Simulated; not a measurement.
The numbers below are computed, except where a source is named.
Species: the krypton ion Kr3+. Configuration: [Ar] 3d10 4s2 4p1 5s2 (not the ground configuration).

Code: a radial shooting solver on a logarithmic mesh with Libxc functionals. Model: Dirac Kohn-Sham, LDA (Slater exchange, Perdew-Zunger correlation), spin-unpolarised, spherical densities, point nucleus; open shells fill j = l - 1/2 first.

Energy parts (eV):
part                       energy
total                  -75712.730
kinetic                 77734.460
electron-nucleus      -181339.831
Hartree                 30377.967
exchange-correlation    -2485.327

Orbitals (lengths in bohr, moments of r in powers of bohr; <r^-3> diverges for s and p1/2; r(90%) holds 90 % of the orbital's charge):
orbital	occ.	eigenvalue (eV)	<r^2>	r(90%)	<r^4>	<r^-3>
1s1/2	2	-14186.69	0.002324	0.0743	0.00001391	-
2s1/2	2	-1915.882	0.03975	0.284	0.002734	-
2p1/2	2	-1738.386	0.03043	0.258	0.001866	-
2p3/2	4	-1684.632	0.03186	0.263	0.002028	1426
3s1/2	2	-316.9556	0.3236	0.789	0.1656	-
3p1/2	2	-254.1850	0.3325	0.813	0.1857	-
3p3/2	4	-246.2272	0.3454	0.828	0.2002	213.2
3d3/2	4	-136.2574	0.3701	0.898	0.2849	27.91
3d5/2	6	-134.9381	0.3751	0.904	0.2923	26.95
4s1/2	2	-69.1363	2.257	2.05	7.595	-
4p1/2	1	-53.1136	2.779	2.30	11.83	-
4p3/2	0	-52.0665	2.865	2.33	12.56	28.27
5s1/2	2	-24.7984	10.88	4.41	164.8	-

The highest occupied level is 5s1/2 at -24.798 eV. The configuration is held as typed, so some empty levels lie below it. Summed over all electrons, <r^2> = 35.75 bohr^2, which gives a Langevin (diamagnetic) susceptibility term of -28.3 x 10^-6 cm^3/mol. The density falls to 0.001 e/bohr^3 at r = 4.53 bohr.

The run behind this took 0.1 s (wall time) on one thread (processor not recorded).
